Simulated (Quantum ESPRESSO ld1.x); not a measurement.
Species: Nb VI. Configuration: [Kr]. Method: scalar-relativistic Kohn-Sham, LDA (Slater exchange, Perdew-Zunger correlation), spin-polarised, spherical densities, point nucleus; computed with ld1.x of Quantum ESPRESSO 7.5.

Normalised radial functions P(r) = r R(r), r in bohr:

r              3p       4s       4p
0.003408   0.0105   0.0969   0.0042
0.004403   0.0167   0.1184   0.0067
0.005687   0.0265   0.1427   0.0105
0.007346   0.0417   0.1688   0.0166
0.009566   0.0662   0.1955   0.0263
0.01236    0.1024   0.2176   0.0408
0.01596    0.1560   0.2303   0.0621
0.02062    0.2330   0.2255   0.0927
0.02663    0.3387   0.1937   0.1346
0.0344     0.4746   0.1254   0.1883
0.04444    0.6330   0.0158   0.2506
0.05741    0.7893  -0.1273   0.3109
0.07416    0.8941  -0.2757   0.3487
0.09579    0.8729  -0.3753   0.3332
0.1237     0.6450  -0.3576   0.2316
0.1598     0.1684  -0.1738   0.0296
0.2065    -0.4991   0.1505  -0.2395
0.2667    -1.1689   0.4782  -0.4766
0.3445    -1.5842   0.5979  -0.5418
0.445     -1.5766   0.3574  -0.3336
0.5795    -1.1831  -0.2120   0.1372
0.7486    -0.6730  -0.7970   0.6567
0.967     -0.2778  -1.0933   0.9902
1.249     -0.0781  -0.9788   0.9897
1.614     -0.0136  -0.6120   0.7124
2.084     -0.0013  -0.2615   0.3648
2.692     -0.0001  -0.0713   0.1253
3.478     0.0000  -0.0112   0.0263

3p: eigenvalue -410.62 eV, 1 radial node at r = 0.171 bohr, <r> = 0.446 bohr, 90 % of the charge inside 0.675 bohr. 4s: eigenvalue -119.19 eV, 3 radial nodes at r = 0.0458, 0.185, 0.531 bohr, <r> = 1.12 bohr, 90 % of the charge inside 1.62 bohr. 4p: eigenvalue -94.124 eV, 2 radial nodes at r = 0.165, 0.542 bohr, <r> = 1.23 bohr, 90 % of the charge inside 1.80 bohr.

Timing: the run behind this took 0.69 s of wall time on one thread (processor not recorded).
